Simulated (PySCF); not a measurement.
Excited states between 380 and 750 nm. Vertical TDDFT excitations of isolated species (PySCF; the level stands beside each; core orbitals frozen in the response), one conformer each, no solvent. Atoms past krypton carry core potentials; spin–orbit coupling is left out.

1. `CC(C)CC#P`
2. `C=C/P=C/CC`
3. `C=C/P=P\C(F)(F)F`
4. `C#CCPCC`
5. `P#CC1=CC=CC=N1`
6. `[SiH3]C1=CP1`
7. `[AsH2]C[C@@H]([AsH2])CC`
8. `[C@@H](OC)([SiH3])[SiH2]N`
9. `N#[N]->[Mo](<-[C-]#[O+])(<-[C-]#[O+])(<-[C-]#[O+])(<-[C-]#[O+])<-[C-]#[O+]`

For which of them does the calculation put a singlet between 380 and 750 nm?

3.

1. (B3LYP/def2-SVPD on a GFN2-xTB geometry) 282 nm (f 0.000); 266 nm (f 0.001); 266 nm (f 0.000); 185 nm (f 0.019); 185 nm (f 0.053).
2. (B3LYP/def2-SVPD on a GFN2-xTB geometry) 272 nm (f 0.006); 260 nm (f 0.443); 218 nm (f 0.041); 206 nm (f 0.006); 200 nm (f 0.004).
3. (CAM-B3LYP/def2-SVPD on a GFN2-xTB geometry) 397 nm (f 0.000); 314 nm (f 0.008); 282 nm (f 0.132); 238 nm (f 0.001); 208 nm (f 0.004). S1 lies in the visible range (380 to 750 nm), at 397 nm, dark in the vertical dipole picture (f under 0.0005); light of that wavelength is violet, and its complementary colour is yellow-green; a Tamm–Dancoff triplet lies at 622 nm, without intensity as long as spin–orbit coupling is left out.
4. (CAM-B3LYP/def2-SVPD on a GFN2-xTB geometry) 194 nm (f 0.011); 192 nm (f 0.079); 190 nm (f 0.023); 184 nm (f 0.014); 182 nm (f 0.006).
5. (PBE0/def2-SVPD on a GFN2-xTB geometry) 319 nm (f 0.000); 306 nm (f 0.000); 301 nm (f 0.232); 290 nm (f 0.000); 250 nm (f 0.014).
6. (wB97X-D/def2-SVPD on a GFN2-xTB geometry) 248 nm (f 0.021); 239 nm (f 0.001); 225 nm (f 0.011); 193 nm (f 0.012); 186 nm (f 0.019).
7. (B3LYP/def2-SVPD on a PBE0-D3(BJ)/def2-SVP geometry) 220 nm (f 0.031); 204 nm (f 0.042); 201 nm (f 0.015); 198 nm (f 0.093); 194 nm (f 0.361).
8. (CAM-B3LYP/def2-SVPD on a PBE0-D3(BJ)/def2-SVP geometry) 197 nm (f 0.007); 190 nm (f 0.022); 181 nm (f 0.016); 169 nm (f 0.016); 167 nm (f 0.001).
9. (CAM-B3LYP/def2-SVPD on a PBE0-D3(BJ)/def2-SVP geometry) 351 nm (f 0.000); 342 nm (f 0.022 summed over 2 states); 332 nm (f 0.000); 321 nm (f 0.000); 319 nm (f 0.000). No computed singlet lies in the visible range (380 to 750 nm); the lowest, at 351 nm, stands 0.27 eV above its violet end (3.26 eV); a Tamm–Dancoff triplet lies at 381 nm, without intensity as long as spin–orbit coupling is left out.

Wall time of the runs: TDDFT wB97X-D/def2-SVPD (9 atoms), 9.4 s; TDDFT PBE0/def2-SVPD (12 atoms), 55 s; TDDFT B3LYP/def2-SVPD (3 runs, 15 to 18 atoms), 24 s to 1.7 min each; TDDFT CAM-B3LYP/def2-SVPD (4 runs, 11 to 17 atoms), 46 s to 9.2 min each. They ran on one thread of various Arm Neoverse and Intel Xeon processors (where recorded). The times give a sense of scale, and aren't a controlled comparison. Some hosts were shared with other jobs.
